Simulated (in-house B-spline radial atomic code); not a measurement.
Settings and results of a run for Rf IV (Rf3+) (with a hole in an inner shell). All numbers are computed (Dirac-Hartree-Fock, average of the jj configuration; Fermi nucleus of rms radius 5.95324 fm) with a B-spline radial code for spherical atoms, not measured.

In the input, a minus or plus after the letter marks the j = l - 1/2 or j = l + 1/2 subshell.

Command:
```bash
python run_scf.py task.json out
```
Settings (nuclear radius in fm, mass in u):
```
Z                104
configuration    1s2 2s2 2p6 3s2 3p6 3d-3 3d+6 4s2 4p6 4d10 4f14 5s2 5p6 5d10 5f14 6s2 6p6 7s2
hamiltonian      dirac
method           hf
spin_polarised   False
nucleus          fermi
rms_radius       5.95324
atomic_mass      267.12179
speed_of_light   137.035999084
```

Output (hartree, bohr):
```
 radial grid: 80 intervals, B-splines of order 8, outer radius 60 bohr

 iter        energy (Eh)    residual
    1      -38490.126430    2.91e+00
    2      -38493.731210    2.09e-01
    3      -38494.767175    7.24e-02
    4      -38494.788866    3.00e-02
    5      -38494.792162    7.33e-03
    6      -38494.792384    7.00e-04
    7      -38494.792391    1.88e-04
    8      -38494.792392    9.80e-05
    9      -38494.792393    5.03e-06
   10      -38494.792393    5.73e-07

 total energy                    -38494.79239
 kinetic                           51076.2513
 electron-nucleus                -102840.5182
 electron-electron                 13269.4745

 first-order corrections (not in the total)
   Gaunt                            65.7855
   retardation                      -6.7972
   frequency dependence             -1.8203
   self-energy                      59.3159
   Uehling                         -18.2523
   Wichmann-Kroll                    1.0969
   recoil                            0.0421

 orbital      occ     eigenvalue          <r>       <r^2>       <1/r>       r_max    small
 1s1/2      2.000     -5815.8945    0.0112446 0.000181327     155.763    0.006359  1.71e-01
 2s1/2      2.000     -1154.2584    0.0462195  0.00260878     40.6714     0.03975  4.14e-02
 2p1/2      2.000     -1117.7189    0.0366583  0.00173856     40.7726     0.02717  4.17e-02
 2p3/2      4.000      -853.2844    0.0486249  0.00288672     26.3105     0.03777  3.32e-02
 3s1/2      2.000      -309.0297     0.120998   0.0169382     14.5692       0.113  1.45e-02
 3p1/2      2.000      -291.9581     0.112766   0.0149988     14.4956      0.1037  1.45e-02
 3p3/2      4.000      -228.6012     0.133881   0.0208937     10.6625      0.1243  1.20e-02
 3d3/2      3.000      -203.2578     0.115225   0.0156204     10.5077     0.09477  1.18e-02
 3d5/2      6.000      -191.5222     0.120601   0.0169513     9.88508     0.09982  1.13e-02
 4s1/2      2.000       -87.6824       0.2596   0.0762584     6.25175      0.2498  5.54e-03
 4p1/2      2.000       -79.7316      0.25598   0.0747773      6.1508      0.2447  5.45e-03
 4p3/2      4.000       -61.7780     0.294428   0.0985662     4.86551      0.2822  4.54e-03
 4d3/2      4.000       -49.3571     0.286376   0.0946449     4.72167      0.2687  4.36e-03
 4d5/2      6.000       -46.2923     0.297506    0.101739     4.45865      0.2784  4.09e-03
 4f5/2      6.000       -29.9180      0.27773   0.0892008     4.23098        0.23  3.74e-03
 4f7/2      8.000       -29.1174     0.282327   0.0920325     4.15075      0.2339  3.66e-03
 5s1/2      2.000       -22.5852     0.524775    0.307999     2.83254       0.504  1.94e-03
 5p1/2      2.000       -19.1239     0.538176     0.32545     2.72226      0.5121  1.84e-03
 5p3/2      4.000       -14.3224     0.616719    0.426992     2.23563      0.5843  1.49e-03
 5d3/2      4.000        -9.1893     0.666183    0.503923     2.02369      0.6121  1.26e-03
 5d5/2      6.000        -8.4745     0.692036    0.543445     1.92508      0.6342  1.17e-03
 5f5/2      6.000        -2.5198     0.869496    0.891509      1.4994      0.7136  7.53e-04
 5f7/2      8.000        -2.4039     0.890534    0.936481     1.46163       0.727  7.21e-04
 6s1/2      2.000        -4.6855      1.12875     1.42264     1.20945       1.042  5.08e-04
 6p1/2      2.000        -3.4642      1.22442     1.68214     1.10367        1.11  4.34e-04
 6p3/2      4.000        -2.5602      1.46036     2.39192    0.887201       1.307  3.00e-04
 7s1/2      2.000        -1.1888      2.67946     7.95927    0.473613       2.448  9.16e-05
```

Time taken, with all properties: 1.9 s on 1 thread of Arm Neoverse V1, on a shared host.

For the Dirac Hamiltonian the kinetic term is c α·p + (β - 1)c².
